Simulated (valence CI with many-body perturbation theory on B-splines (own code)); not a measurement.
# Ac L: one-electron terms

Level of theory: valence CI with perturbative core correlation (CI+MBPT): four valence electrons over a frozen Dirac-Fock core [Kr], radial functions for each j: 9 s, 9 p, 10 d, 8 f, 5 g, 3 h, 1 i, with the one-electron correlation potential Σ1, the two-electron term Σ2, the three-electron term Σ3, Breit, model QED; selected CI, second order for the rest (own B-spline code, finite nucleus).

The last digits are not significant, and no measured levels were compared; by estimate large intervals hold to a few tenths of a per cent, small ones and those within an open d or f shell to about a per cent. The list stops below the first excitations out of the core. Only levels of the ground parity were solved; by the run's estimate the other parity begins above the list, which can be wrong where configurations are misplaced.

These are the spectroscopic orbitals of the CI (the correlating ones are not listed), shaped by the core and the other valence electrons. h is the expectation value of the core's Dirac-Fock operator, without the valence repulsion; Σ1 is computed up to l = 3 at one energy for each symmetry, that of its lowest orbital but kept below the first core excitation, so for empty shells it is not the orbital's own correlation shift; Breit and QED include the response of the core.

```csv
Orbital,h (hartree),Σ1 (cm⁻¹),Breit (cm⁻¹),QED (cm⁻¹),⟨r⟩ (bohr)
5s1/2,-76.404,-12561,11784,8937,0.5392
6s1/2,-50.064,-5064,6238,4816,0.8213
7s1/2,-35.375,-2659,3630,2864,1.165
5p1/2,-73.811,-12954,18091,812,0.5412
6p1/2,-48.652,-5364,9797,452,0.8281
7p1/2,-34.522,-2855,5744,273,1.177
5p3/2,-69.736,-10767,9658,1381,0.5752
6p3/2,-46.464,-4670,5349,773,0.8686
7p3/2,-33.21,-2537,3607,470,1.224
4d3/2,-109.51,-24941,18884,-1484,0.3202
5d3/2,-65.78,-12297,8424,-540,0.5690
6d3/2,-44.304,-5654,4583,-282,0.8748
4d5/2,-107.6,-23664,11760,-501,0.3272
5d5/2,-64.917,-11985,5337,-117,0.5774
6d5/2,-43.831,-5478,2926,-53.7,0.8849
4f5/2,-98.064,-49342,6386,-1419,0.2969
5f5/2,-60.795,-12024,2933,-536,0.5594
4f7/2,-97.505,-41933,1949,-1012,0.2998
5f7/2,-60.53,-11448,1024,-354,0.5626
5g7/2,-57.464,,-57.0,-263,0.5187
5g9/2,-57.366,,-567,-185,0.5203
```

Among the shells of the start configuration 4d4, Σ1 is largest in size for 4d3/2, where it is 0.10 % of h.

Lowest root of each symmetry, sizes in configuration state functions:

```
J  Parity  Roots  Reference  Variational  Second order  Change by selected CI (cm⁻¹)  Change by second order (cm⁻¹)
0    even      5         26         8974         32238                         -6421                             -2
1    even      4         44        17548        107876                         -5321                             -8
2    even      8         78        25689        164627                         -6677                            -17
3    even      6         77        24319        204553                         -6868                            -26
4    even      7         85        25011        216510                         -6594                            -28
5    even      2         63        22243        154896                         -6219                            -17
6    even      2         54        18966        131746                         -6666                            -13
```

Cost: the calculation behind this needed 1.9 min on one thread of Arm Neoverse V2. The host was shared, so the time is rough.
